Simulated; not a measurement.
A nudged elastic band was laid between two geometries of C₂H₃FOSi (8 atoms, charge 0, multiplicity 1).

Level of theory: RKS PBE-D4/def2-SVP.

```json
{
  "movable images": "5",
  "climbing image": "yes",
  "spring": "5.0 eV/Å²",
  "optimiser": "quadratic models (default)",
  "start path": "IDPP",
  "force threshold": "0.05 eV/Å",
  "iteration limit": "60",
  "end points": "relaxed"
}
```

Initial state:

```xyz
8
Properties=species:S:1:pos:R:3
O -0.862 1.349 1.169
C -0.260 0.460 0.361
C 0.548 0.350 -0.716
F 1.184 1.179 -1.557
Si 0.073 -1.307 -0.100
H -0.631 2.250 0.863
H 1.005 -2.178 0.700
H -0.966 -2.161 -0.777
```

Final state:

```xyz
8
Properties=species:S:1:pos:R:3
O -0.643 1.686 0.884
C -0.146 0.632 0.211
C 0.651 0.407 -0.854
F 1.331 1.126 -1.749
Si 0.100 -1.182 -0.137
H -1.197 1.349 1.612
H 0.982 -2.046 0.727
H -0.986 -2.030 -0.750
```

Which bonds break or form, and what moves?

No bond is made or broken. The dihedral H6–O1–C2–C3 goes from 0 to 180°.

Give the energies along the band, and the barrier.

The run converged. The highest image is number 3 of 0 to 6, 0.238 eV above the first end and 0.264 eV above the last; the last end lies 0.026 eV below the first. A vibrational analysis at the climbing image gives one clearly imaginary mode, 436i cm⁻¹: a first-order saddle point.

```tsv
image	path coordinate (Å)	energy (eV)	dihedral H6–O1–C2–C3 (°)
0	0.00	0.000	0
1	0.34	0.047	21
2	0.67	0.169	54
3	1.01	0.238	89
4	1.38	0.160	124
5	1.75	0.029	154
6	2.12	-0.026	180
```

What is the geometry of the highest image?


```xyz
8
Properties=species:S:1:pos:R:3:forces:R:3
O -0.385 1.530 1.258 0.00 0.00 0.01
C -0.055 0.543 0.387 0.00 0.00 -0.01
C 0.668 0.334 -0.731 -0.01 -0.01 0.01
F 1.381 1.053 -1.599 0.00 0.00 0.00
Si -0.013 -1.262 -0.109 0.00 0.00 0.00
H -1.191 1.978 0.936 0.00 0.00 0.00
H 0.854 -2.277 0.589 0.00 0.00 0.00
H -1.167 -1.956 -0.786 0.00 0.00 0.00
```

What are the harmonic wavenumbers there?

436i, 237, 238, 340, 478, 571, 624, 631, 636, 786, 947, 992, 1120, 1253, 1746, 2138, 2155, 3686 cm⁻¹.

Time of the run: 69 s on 1 thread of Arm Neoverse V2 (shared host), peak memory 0.12 GiB.
